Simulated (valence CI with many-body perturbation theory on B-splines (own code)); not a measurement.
# Pa69+: calculated level list

Level of theory: configuration interaction combined with many-body perturbation theory (CI+MBPT): four valence electrons over a frozen Dirac-Fock core [Ar], a basis of 9 s, 9 p, 10 d, 8 f, 5 g, 3 h, 1 i functions for each j, with the one-electron correlation potential Σ1 (screened to all orders), the two-electron term Σ2, the three-electron term Σ3, Breit, model QED; selected single and double excitations, second order for the rest (own B-spline code, finite nucleus).

The last digits are not significant, and no measured levels were compared; by estimate large intervals hold to a few tenths of a per cent, small ones and those within an open d or f shell to about a per cent. The list stops below the first excitations out of the core. Only levels of the ground parity were solved; by the run's estimate the other parity begins above the list, which can be wrong where configurations are misplaced.

Levels 1 to 5 of 5, with energies above the lowest level, (3d3/2^4) J=0. "Leading %" is the weight of the configuration and term that name the level; weights of strongly mixed levels are sums over their largest components and can fall short. In the jj column 3d3/2^4 stands for four electrons in 3d with j = 3/2. Lifetimes count E1, E2, E3, M1 and M2 decay at the calculated energies, and are blank where another channel may lead or the interval is too uncertain; long ones can be off by a factor of two.

```csv
No.,Configuration,Term,J,E (cm⁻¹),Leading %,Lifetime,g,Leading jj
1,3d4,3P,0,0,62,,,3d3/2^4 (100 %)
2,3d4,5D,1,1464600,52,14.1 ns,1.483,3d3/2^3 3d5/2 (100 %)
3,3d4,3F,4,1577800,27,,1.040,3d3/2^3 3d5/2 (100 %)
4,3d4,5D,2,1631700,23,13.1 μs,1.158,3d3/2^3 3d5/2 (99 %)
5,3d4,3F,3,1662400,32,,1.079,3d3/2^3 3d5/2 (99 %)
```

The ionisation energy to 3d3 2D_3/2 of the next ion comes out as 8412.5 eV (NIST: 8410 ± 50 eV (theoretical)). All 5 levels together are meant to be complete up to 2576400 cm⁻¹.

Time and hardware: the run behind this took 62 s of wall time on one thread of Arm Neoverse V1. The host was shared, so the time is rough.
